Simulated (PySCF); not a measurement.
[RuCp(CO)3]+, C₈H₅O₃Ru (charge +1 and singlet state).
Bonds: Ru1–C2, Ru1–C3, Ru1–C4, Ru1–C5, Ru1–C6, Ru1–C12, Ru1–C14, Ru1–C16, C2–C3, C2–C6, C3–C4, C4–C5, C5–C6, C12–O13, C14–O15, C16–O17. Hydrogens: H7 on C2; H8 on C3; H9 on C4; H10 on C5; H11 on C6.

Method: PySCF, PBE0-D3(BJ)/def2-SVP geometry optimisation, gas phase, def2 core potentials past Kr; density fitting, grid level 1; the optimiser is geomeTRIC in internal coordinates, started from a GFN2-xTB structure with every atom displaced at random (about 0.03 Å).

Step 3: E = -17070.0414 eV
```
atom  x, y, z in Å  |  force x, y, z in eV/Å
Ru1     0.0136   -0.0112   -0.6338   -0.036  -0.007  -0.078
C2     -1.2073   -0.1195    1.2209    0.052  -0.035   0.122
C3     -0.4560    1.0988    1.2556   -0.034  -0.127   0.007
C4      0.9270    0.7746    1.2372    0.218   0.101   0.221
C5      1.0507   -0.6607    1.2459   -0.264   0.040   0.056
C6     -0.2628   -1.2033    1.2444    0.053   0.093   0.016
H7     -2.2938   -0.2135    1.2678    0.074   0.021  -0.040
H8     -0.8648    2.1110    1.2847   -0.027  -0.052  -0.036
H9      1.7460    1.4953    1.3120   -0.068  -0.107  -0.110
H10     1.9766   -1.2321    1.3048    0.028   0.014  -0.081
H11    -0.5105   -2.2651    1.2673   -0.013  -0.005  -0.029
C12     1.5845    0.0376   -1.7270    0.734   0.040  -0.478
O13     2.5373    0.0887   -2.3492   -0.703  -0.053   0.478
C14    -0.8026    1.3800   -1.6438   -0.351   0.480  -0.343
O15    -1.3197    2.2393   -2.1801    0.303  -0.451   0.267
C16    -0.8122   -1.3605   -1.7214    0.129   0.276   0.162
O17    -1.3344   -2.1600   -2.3250   -0.095  -0.227  -0.134
```

Step 4: E = -17070.0535 eV
```
atom  x, y, z in Å  |  force x, y, z in eV/Å
Ru1     0.0090   -0.0052   -0.6309   -0.027   0.005  -0.053
C2     -1.2045   -0.1208    1.2302    0.009  -0.015   0.064
C3     -0.4551    1.0969    1.2624    0.014  -0.052  -0.010
C4      0.9306    0.7754    1.2455   -0.014   0.032   0.089
C5      1.0455   -0.6587    1.2487    0.013  -0.042   0.000
C6     -0.2628   -1.2036    1.2488   -0.032   0.035  -0.031
H7     -2.2894   -0.2134    1.2680   -0.001   0.017  -0.008
H8     -0.8755    2.1034    1.2793    0.004   0.001   0.005
H9      1.7552    1.4869    1.2974   -0.018  -0.012  -0.041
H10     1.9719   -1.2319    1.2862    0.019   0.020  -0.038
H11    -0.5107   -2.2658    1.2595   -0.001   0.005  -0.002
C12     1.5827    0.0399   -1.7219    0.391   0.026  -0.246
O13     2.5370    0.0862   -2.3360   -0.374  -0.033   0.252
C14    -0.8070    1.3865   -1.6511   -0.154   0.192  -0.117
O15    -1.3173    2.2439   -2.1912    0.147  -0.218   0.112
C16    -0.8111   -1.3562   -1.7166    0.020   0.100   0.036
O17    -1.3272   -2.1640   -2.3180    0.005  -0.060  -0.014
```

Step 5: E = -17070.0572 eV
```
atom  x, y, z in Å  |  force x, y, z in eV/Å
Ru1     0.0050   -0.0007   -0.6296   -0.021   0.011   0.014
C2     -1.2052   -0.1202    1.2381    0.019  -0.012   0.010
C3     -0.4554    1.0961    1.2690    0.008   0.003  -0.004
C4      0.9296    0.7751    1.2504   -0.018  -0.018   0.013
C5      1.0448   -0.6594    1.2447    0.028  -0.004  -0.018
C6     -0.2641   -1.2021    1.2475   -0.036  -0.044  -0.029
H7     -2.2898   -0.2098    1.2742   -0.019   0.002   0.004
H8     -0.8786    2.1012    1.2848    0.016   0.014   0.020
H9      1.7554    1.4837    1.2895    0.014   0.035  -0.005
H10     1.9728   -1.2313    1.2658    0.001   0.015  -0.006
H11    -0.5128   -2.2640    1.2513   -0.002  -0.001   0.007
C12     1.5813    0.0406   -1.7181    0.002   0.012   0.009
O13     2.5363    0.0797   -2.3249    0.006  -0.011   0.000
C14    -0.8105    1.3882   -1.6540    0.017  -0.037   0.025
O15    -1.3130    2.2418   -2.2016   -0.023   0.040  -0.043
C16    -0.8090   -1.3511   -1.7142   -0.020  -0.021  -0.023
O17    -1.3152   -2.1685   -2.3126    0.029   0.016   0.026
```

Step 6: E = -17070.0582 eV
```
atom  x, y, z in Å  |  force x, y, z in eV/Å
Ru1     0.0027    0.0013   -0.6295   -0.032   0.041   0.019
C2     -1.2052   -0.1201    1.2411   -0.006  -0.003  -0.003
C3     -0.4551    1.0964    1.2732    0.002  -0.002  -0.006
C4      0.9294    0.7753    1.2514   -0.010  -0.029  -0.001
C5      1.0437   -0.6595    1.2412    0.028  -0.007  -0.021
C6     -0.2656   -1.2032    1.2451   -0.004  -0.005  -0.020
H7     -2.2902   -0.2083    1.2786   -0.009   0.000   0.005
H8     -0.8766    2.1023    1.2933    0.008   0.004   0.014
H9      1.7551    1.4849    1.2876    0.006   0.017   0.003
H10     1.9725   -1.2300    1.2568    0.004   0.004   0.001
H11    -0.5147   -2.2651    1.2471    0.000   0.002   0.006
C12     1.5809    0.0409   -1.7157   -0.088   0.004   0.063
O13     2.5372    0.0753   -2.3193    0.089  -0.003  -0.054
C14    -0.8130    1.3900   -1.6568    0.041  -0.066   0.037
O15    -1.3126    2.2414   -2.2099   -0.036   0.056  -0.045
C16    -0.8082   -1.3500   -1.7137   -0.006  -0.024  -0.012
O17    -1.3088   -2.1722   -2.3102    0.014   0.011   0.013
```

Problem. Estimate the geometry and energy of step 7. (The exact step hangs on the optimiser's Hessian estimate; all steps are aligned on step 6, rigid shifts and turns removed.)

Solution. E = -17070.0591 eV, largest force 0.118 eV/Å
```
atom  x, y, z in Å  |  force x, y, z in eV/Å
Ru1    -0.0011    0.0051   -0.6291   -0.024   0.047   0.019
C2     -1.2064   -0.1194    1.2444    0.005   0.009  -0.010
C3     -0.4547    1.0964    1.2787   -0.003  -0.002  -0.004
C4      0.9293    0.7746    1.2524    0.006  -0.009  -0.015
C5      1.0436   -0.6603    1.2352   -0.002   0.000  -0.014
C6     -0.2671   -1.2030    1.2410    0.014  -0.004  -0.005
H7     -2.2919   -0.2060    1.2844    0.009  -0.004   0.005
H8     -0.8733    2.1035    1.3062    0.001  -0.003   0.005
H9      1.7548    1.4856    1.2860   -0.007  -0.005   0.010
H10     1.9731   -1.2294    1.2438   -0.001  -0.007   0.009
H11    -0.5169   -2.2646    1.2412   -0.001  -0.002   0.002
C12     1.5797    0.0421   -1.7115   -0.101   0.000   0.061
O13     2.5389    0.0694   -2.3106    0.094   0.004  -0.058
C14    -0.8164    1.3918   -1.6607    0.026  -0.033   0.008
O15    -1.3132    2.2398   -2.2221   -0.021   0.026  -0.015
C16    -0.8070   -1.3489   -1.7128    0.011  -0.016   0.005
O17    -1.3000   -2.1775   -2.3063   -0.006   0.000  -0.005
```

The energy changes by -0.0009 eV. The first-order estimate −F·Δx gives -0.0009 eV and the mean of the old and new forces, exact on a quadratic surface, -0.0005 eV. The step makes an angle of 82° with the force vector and moves no atom by more than 0.013 Å.

The cost below is that of the whole optimisation. Hardware: AMD EPYC, one thread, no GPU, shared host with 64 logical CPUs at a one-minute load of 60. Cost: 19 min wall, 1.1 GiB resident at most.
